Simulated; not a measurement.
Basis sets compared for C₈H₁₂AuN₄⁺ (relaxed from a model of [Au(NCMe)4]+, whose bonding it doesn't keep). Charge 1, multiplicity 1. Geometry PBE-D4/def2-SVP. The program on 6 threads of Intel Xeon on a shared host; times are rough, and most runs start from earlier orbitals.

Cartesian coordinates in Å:
```
Au 0.4725 -1.3903 0.9973
N 1.7612 -1.9399 -0.3917
C 2.4851 -2.3003 -1.2305
C 3.3828 -2.7534 -2.2707
H 2.9826 -3.6764 -2.7371
H 4.3818 -2.9711 -1.8418
H 3.4868 -1.9718 -3.0500
N 0.3768 1.4436 -0.4195
C 0.8855 2.4916 -0.2960
C 1.5170 3.7946 -0.1429
H 0.7582 4.5648 0.1003
H 2.0287 4.0881 -1.0812
H 2.2658 3.7663 0.6735
N -0.7567 -0.9262 2.4702
C -1.5315 -0.7043 3.3115
C -2.4964 -0.4358 4.3555
H -3.3997 -1.0601 4.2005
H -2.7893 0.6332 4.3373
H -2.0596 -0.6737 5.3464
N -1.7941 -1.5968 -0.7331
C -2.0824 -0.7291 -1.4650
C -2.4080 0.3698 -2.3599
H -1.6780 1.1884 -2.1999
H -3.4290 0.7490 -2.1565
H -2.3601 0.0399 -3.4164
```

In the def2 sets Au takes a core potential; there is no spin–orbit coupling. In the singlet geometry the species has come apart into loosely held pieces.

```
           level  functions  energy (Eh)  HOMO (eV)  LUMO (eV)  wall time
 PBE-D4/def2-SVP        260    -665.6026      -9.30      -4.97        6 s
PBE0-D4/def2-SVP        260    -665.5777     -10.50      -3.94       11 s
```

(1) Estimate the rows for PBE-D4/def2-TZVP, PBE0-D4/def2-TZVP.

Answers

(1) 
```csv
level,functions,energy (Eh),HOMO (eV),LUMO (eV),wall time
PBE-D4/def2-TZVP,484,-666.1996,-9.33,-5.00,12 s
PBE0-D4/def2-TZVP,484,-666.1688,-10.49,-3.95,30 s
```
